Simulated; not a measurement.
`[NH2][Sn]([Cl])[Cl]` radical. The species carries charge 0 and has multiplicity 2. Sn: def2 effective core potential.

```json
{"atom": "N1", "x (Å)": "-0.6807", "y (Å)": "-0.7924", "z (Å)": "-0.3589"}
{"atom": "Sn2", "x (Å)": "0.9261", "y (Å)": "0.3961", "z (Å)": "0.0492"}
{"atom": "Cl3", "x (Å)": "0.9718", "y (Å)": "0.4818", "z (Å)": "2.3926"}
{"atom": "Cl4", "x (Å)": "0.2720", "y (Å)": "2.5037", "z (Å)": "-0.7453"}
{"atom": "H5", "x (Å)": "-0.5930", "y (Å)": "-1.7333", "z (Å)": "0.0110"}
{"atom": "H6", "x (Å)": "-0.8963", "y (Å)": "-0.8560", "z (Å)": "-1.3486"}
```

(1) List the harmonic frequencies (cm⁻¹, unscaled) at PBE0-D4/def2-TZVP. (Best estimate.)

(2) Is this a minimum?

(3) Give the ideal-gas thermochemistry at 298.15 K and 1 bar (rigid rotor, harmonic oscillator; point group Cs, symmetry number 1).

(4) And at 400, 500, 600, 800 and 1000 K?

Results:

(1) The program gave: 95, 100, 142, 218, 346, 358, 518, 630, 800, 1550, 3513, 3619.

(2) Yes, all 12 modes are real.

(3) Zero-point energy 71.1 kJ/mol; H(298) − E = 91.1 kJ/mol; entropy 363.3 J/(mol·K), of which translation 175.3, rotation 118.2, vibration 64.1, electronic 5.8; G(298) − E = -17.2 kJ/mol. Modes under 100 cm⁻¹ are hindered rotations or soft bends, so the harmonic entropy is rough.

(4) 
| T (K) | H − E (kJ/mol) | S (J/mol/K) | G − E (kJ/mol) |
| --- | --- | --- | --- |
| 400 | 100.7 | 390.9 | -55.7 |
| 500 | 110.7 | 413.2 | -95.9 |
| 600 | 121.0 | 432.1 | -138.2 |
| 800 | 142.6 | 463.1 | -227.9 |
| 1000 | 165.1 | 488.2 | -323.1 |

Wall times of runs on this molecule (6 atoms): PBE0-D4/def2-TZVP relaxation, 35 s; PBE0-D4/def2-TZVP vibrational analysis, 1.7 min. They ran on 4 threads of Arm Neoverse V1. The hosts were shared with other jobs. The program was a development build.
